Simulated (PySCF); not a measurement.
C2H3AlBrF. Atoms are numbered in the order given.

```xyz
8

Al     0.6740     0.6114     0.0000
F      2.3365     0.5936     0.0000
Br    -0.3879    -1.3770     0.0000
C     -0.3202     2.2578     0.0000
C     -1.6647     2.2655     0.0000
H      0.1946     3.2282     0.0000
H     -2.2467     3.1958     0.0000
H     -2.2514     1.3390     0.0000
```

The structure is a stationary point at B3LYP-D3(BJ)/def2-SVP. The structure was generated by enumeration; whether it is a known compound was not checked. The values are those of a single conformer.

All values below come from PBE/def2-TZVP (PySCF).

Atomic charges (e):

```json
[
 {"atom": "Al1", "Löwdin": "-0.22", "Mulliken": "0.58", "IAO": "(withheld)", "meta-Löwdin": "0.99"},
 {"atom": "F2", "Löwdin": "0.00", "Mulliken": "-0.30", "IAO": "(withheld)", "meta-Löwdin": "-0.51"},
 {"atom": "Br3", "Löwdin": "0.30", "Mulliken": "-0.22", "IAO": "-0.28", "meta-Löwdin": "-0.28"},
 {"atom": "C4", "Löwdin": "-0.30", "Mulliken": "-0.24", "IAO": "(withheld)", "meta-Löwdin": "-0.40"},
 {"atom": "C5", "Löwdin": "-0.17", "Mulliken": "-0.22", "IAO": "-0.24", "meta-Löwdin": "-0.19"},
 {"atom": "H6", "Löwdin": "0.15", "Mulliken": "0.13", "IAO": "0.16", "meta-Löwdin": "0.14"},
 {"atom": "H7", "Löwdin": "0.12", "Mulliken": "0.12", "IAO": "0.16", "meta-Löwdin": "0.13"},
 {"atom": "H8", "Löwdin": "0.13", "Mulliken": "0.14", "IAO": "0.15", "meta-Löwdin": "0.13"}
]
```

Q: What belongs in the gaps? (The exact figures need the calculation; the answer reports its results.)

A: 
- Al1, IAO: 1.10
- F2, IAO: -0.54
- C4, IAO: -0.51
